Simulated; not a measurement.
Spin states of GeH4, started from a rough parent molecule geometry. Each multiplicity (1, 3) was relaxed separately, from its own PBE0/def2-TZVP geometry; that of the singlet:

```xyz
5

Ge     0.0000     0.0000     0.0000
H     -0.6242    -0.8659    -1.1023
H      0.5673    -0.9049     1.1016
H     -1.0729     0.9205     0.5964
H      1.1298     0.8502    -0.5958
```

Charge 0. Energies are electronic, without zero-point terms. Runs at multiplicity 5 are not shown (unconverged, doubtful or too high), so this orders the listed states alone. The multiplicity alone is fixed; the spatial state is the one that the search reached.

Results with frozen-core CCSD(T)/def2-TZVP (unrestricted):

| state | ΔE (kcal/mol) | <S²> of the reference | point group | bonding | Hessian |
|---|---|---|---|---|---|
| singlet | 0.0 | 0.00 | Td | same bonds, tetrahedral | minimum |
| triplet | 87.6 | 2.00 | C1 | separated GeH3 + H (closest contact H···H 4.6 Å), [GeH3].[H] | no bound minimum reached, the pieces drift apart |

- singlet: distances Ge1–H2 1.533 Å, Ge1–H3 1.533 Å, Ge1–H4 1.533 Å, Ge1–H5 1.533 Å; angles at Ge1 109, 109, 109, 109, 109, 109°.
- triplet: distances Ge1–H2 1.536 Å, Ge1–H4 1.536 Å, Ge1–H5 1.536 Å; angles at Ge1 111, 111, 111°.

triplet: Which piece holds the spin is not read from the run.
triplet: Distances between the pieces and their soft modes are only loosely converged.
